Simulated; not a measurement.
Two members of one family (AlEt3 adduct), computed with an electronic-structure code in the gas phase. Binding counts from free atoms in the multiplicity of their measured ground term, without zero-point energy. The structures are stationary points that may keep the symmetry of their start.

First: Al(NHMe2)Et3 (singlet, charge 0, PBE-D4/def2-SVP geometry).

```xyz
32

Al    0.1928   -0.0833    0.1801
N    -1.7139    0.4849   -0.5049
C    -2.4876    1.1851    0.5395
C    -2.4614   -0.6331   -1.1134
H    -1.4885    1.1643   -1.2495
H    -1.9012    2.0426    0.9189
H    -2.6656    0.4885    1.3821
H    -3.4690    1.5446    0.1598
H    -3.4434   -0.3040   -1.5178
H    -1.8578   -1.0793   -1.9258
H    -2.6341   -1.4108   -0.3449
C     0.9583    1.7149    0.6448
C     2.4916    1.6860    0.7909
H     0.5083    2.1028    1.5893
H     0.6839    2.4670   -0.1339
H     2.9357    2.6764    1.0401
H     2.8148    0.9853    1.5903
H     2.9852    1.3424   -0.1437
C     0.9767   -0.8766   -1.4875
C     0.9551    0.0469   -2.7165
H     0.5117   -1.8591   -1.7339
H     2.0357   -1.1326   -1.2463
H     1.4701   -0.3753   -3.6091
H    -0.0825    0.2820   -3.0527
H     1.4404    1.0246   -2.5048
C    -0.2148   -1.3435    1.6851
C     1.0173   -2.1637    2.1154
H    -1.0360   -2.0465    1.4059
H    -0.6053   -0.7791    2.5645
H     0.8129   -2.8679    2.9526
H     1.4171   -2.7741    1.2752
H     1.8535   -1.5096    2.4504
```

```csv
level,HOMO (eV),LUMO (eV),gap (eV),binding per atom (eV)
PBE-D4/def2-SVP,-4.90,-0.09,4.81,4.01
PBE-D4/def2-TZVP,-5.02,-0.52,4.50,3.98
r2SCAN-D4/def2-TZVP,-5.25,0.00,5.25,3.92
PBE0-D4/def2-SVP,-6.17,0.80,6.97,3.97
PBE0-D4/def2-TZVP,-6.24,0.33,6.56,3.94
```

Second: Al(NMe3)Et3 (singlet, charge 0, PBE-D4/def2-SVP geometry).

```xyz
35

Al   -0.095    0.362   -0.162
N    -0.182   -1.538    0.809
C    -1.547   -2.087    0.650
C     0.802   -2.452    0.190
C     0.127   -1.351    2.243
H    -1.625   -3.094    1.118
H    -1.786   -2.169   -0.427
H    -2.278   -1.406    1.121
H     0.561   -2.585   -0.880
H     1.815   -2.015    0.268
H     0.792   -3.445    0.695
H     1.149   -0.944    2.350
H    -0.585   -0.627    2.682
H     0.055   -2.315    2.795
C    -0.071   -0.152   -2.103
C    -0.313    1.064   -3.016
H    -0.838   -0.931   -2.329
H     0.904   -0.621   -2.370
H    -0.287    0.819   -4.102
H    -1.301    1.535   -2.822
H     0.448    1.858   -2.854
C     1.584    1.227    0.511
C     2.944    0.555    0.273
H     1.478    1.508    1.585
H     1.577    2.211   -0.018
H     3.813    1.210    0.506
H     3.079   -0.356    0.901
H     3.067    0.226   -0.782
C    -1.772    1.254    0.497
C    -1.738    2.785    0.325
H    -1.955    1.021    1.574
H    -2.658    0.843   -0.040
H    -2.664    3.291    0.678
H    -0.892    3.242    0.881
H    -1.606    3.078   -0.741
```

Problem. Estimate how these quantities change from the first to the second (second minus first).

Solution. 
| level | Δ HOMO (eV) | Δ LUMO (eV) | Δ gap (eV) | Δ binding per atom (eV) |
| --- | --- | --- | --- | --- |
| PBE-D4/def2-SVP | 0.00 | 0.26 | 0.26 | 0.03 |
| PBE-D4/def2-TZVP | 0.00 | 0.29 | 0.29 | 0.02 |
| r2SCAN-D4/def2-TZVP | 0.00 | 0.30 | 0.30 | 0.02 |
| PBE0-D4/def2-SVP | 0.00 | 0.23 | 0.23 | 0.03 |
| PBE0-D4/def2-TZVP | 0.00 | 0.26 | 0.25 | 0.02 |

Wall time of the runs with 32 to 35 atoms in the input: PBE-D4/def2-SVP single point (2 runs), 6 to 7.5 s each; PBE-D4/def2-TZVP single point (2 runs), 12 to 18 s each; r2SCAN-D4/def2-TZVP single point (3 runs), 20 s to 1.9 min each; PBE0-D4/def2-SVP single point (4 runs), 9.5 s to 2.8 min each; PBE0-D4/def2-TZVP single point (4 runs), 31 s to 2.5 min each; PBE-D4/def2-SVP relaxation (2 runs), 41 to 78 s each. They ran on 4 threads of Arm Neoverse V1. Launch command: `dft run in.yaml --threads 4 --pin off --events-out ev --progress --plain --max-ram 6963MiB`. This isn't a like-for-like benchmark. The hosts were shared, and the program was a development build.
